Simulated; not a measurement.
Reactions of `B[Se][AlH][CH3]`.

Computed with an electronic-structure code on PBE0-D4/def2-TZVP structures; ΔE is electronic, products minus reactants. CCSD(T)/CBS is the MP2 limit (def2-TZVPP, def2-QZVPP) plus CCSD(T) − MP2 in def2-TZVPP, frozen cores. This one scheme is used for every species. DFT in def2-TZVPP. For Ge, Se outer-core shells are correlated without core-valence functions, which leaves a few kJ/mol of doubt a bond. Scalar relativity is left out up to krypton. One conformer a species, not always the lowest. Close contacts that the SMILES don't draw, and that count in the energies: H···Al 1.94 Å in `B[Se][AlH][CH3]`.

```tsv
reaction	r2SCAN-D4 (kJ/mol)	CCSD(T)/CBS(def2) (kJ/mol)
`B[Se][AlH][CH3]` + `[SiH3]S` → `[CH3][AlH][S][SiH3]` + `B[SeH]`	-1	-1
`B[Se][AlH][CH3]` + `CC(O)O` → `[CH3][AlH][OH]` + `B[Se]C(C)O`	-20	-24
`B[Se][AlH][CH3]` + H₂ → `B[SeH]` + `[CH3][AlH2]`	119	115
`B[Se][AlH][CH3]` + `C=C(C)Cl` → `C=[C](Cl)[AlH][CH3]` + `B[Se]C`	136	132
`B[Se][AlH][CH3]` + `BO` → `B[O][AlH][CH3]` + `B[SeH]`	-13	-13
`B[Se][AlH][CH3]` + `[SiH3]N[SiH3]` → `[CH3][AlH][N]([SiH3])[SiH3]` + `B[SeH]`	20	19
`B[Se][AlH][CH3]` + silanol → `[CH3][AlH][O][SiH3]` + `B[SeH]`	-36	-37
`B[Se][AlH][CH3]` + `N[CH](O)[GeH3]` → `B[Se]C(N)O` + `[CH3][AlH][GeH3]`	79	86
```

Largest T1 diagnostic: 0.014, for `B[Se][AlH][CH3]`.

Wall times of runs on species here (2 to 15 atoms): PBE0-D4/def2-TZVPP single point (21 runs), 0.05 to 6 s each on 2 to 4 threads, plus one NVIDIA H100 GPU for one of the runs; PBE0-D4/def2-TZVP vibrational analysis (14 runs), 0.15 s to 3.6 min each on 2 to 4 threads. They ran on various AMD EPYC, Arm Neoverse and Intel Xeon processors (where recorded). Some hosts and some GPUs were shared, and the program was a development build.
